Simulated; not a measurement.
The gradient vanishes at this geometry of Ti(OH)4.

```xyz
9

Ti    -0.1286    -0.2100     0.2947
O      1.1412    -0.1497    -1.2749
H      1.8370     0.5169    -1.2463
O      0.6795     0.1218     1.8677
H      1.0878     0.5131     2.6338
O     -0.3057     1.3795    -0.9345
H     -0.6672     1.2025    -1.8109
O     -1.5083    -1.3585     0.0910
H     -2.1355    -2.0156     0.3793
```
Charge 0, spin multiplicity 3.

Task: Minimum or saddle, according to PBE0/def2-TZVP, unrestricted?

Result: Minimum. Modes (cm⁻¹): 88, 121, 137, 138, 166, 254, 284, 313, 341, 370, 435, 516 (the lowest ones). At this level the state lies 81.4 kcal/mol above the end found at multiplicity 1. At this point <S²> = 2.01.
